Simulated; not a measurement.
Isolated molecules relaxed with PBE0-D4/def2-TZVP; ΔE leaves out vibrations. CBS: MP2 limit from def2 TZ/QZ plus the TZ coupled-cluster correction, frozen cores. This one scheme is used for every species. For Se outer-core shells are correlated without core-valence functions, which leaves a few kJ/mol of doubt a bond. Scalar relativity is left out up to krypton. Each species was taken in one conformer, which may not be the lowest.

Consider the cleavage of the Si–B bond: `C[SiH2]B(N)F` + `B[SeH]` → `B[Se][SiH2]C` + `NBF`.

```csv
species,SCS-MP2/def2-QZVPP energy (Eh)
`C[SiH2]B(N)F`,-510.62111
`B[SeH]`,-2426.98483
`B[Se][SiH2]C`,-2756.51806
`NBF`,-181.12388
```

Question: Work out ΔE.

Answer: ΔE = (-2756.51806) + (-181.12388) − (-510.62111) − (-2426.98483) = -0.03600 Eh = -22.6 kcal/mol. CCSD(T)/CBS gives -21.2 kcal/mol.

Largest T1 diagnostic among the species: 0.013.

From PBE to PBE0 (25 % exact exchange), in def2-TZVPP and without D4, ΔE moves by −1.4 kcal/mol. The D4 term adds −1.1 kcal/mol with B3LYP and −0.6 kcal/mol with PBE0; it sums over pairs of atoms, weighted by their polarisabilities, and B3LYP, whose exchange is more repulsive, gets the larger term.

B3LYP here is the variant with VWN-RPA as its local correlation; programs differ in this.

Wall-clock times of runs on species here (5 to 12 atoms): PBE0-D4/def2-TZVPP single point (4 runs), 0.45 to 3.5 s each on 2 to 4 threads; CCSD(T)/def2-QZVPP single point (2 runs), 2.8 to 3.2 min each on 2 threads. They ran on Arm Neoverse V2 or Intel Xeon Platinum 8375C (where recorded). Some hosts were shared with other jobs. The program was a development build.
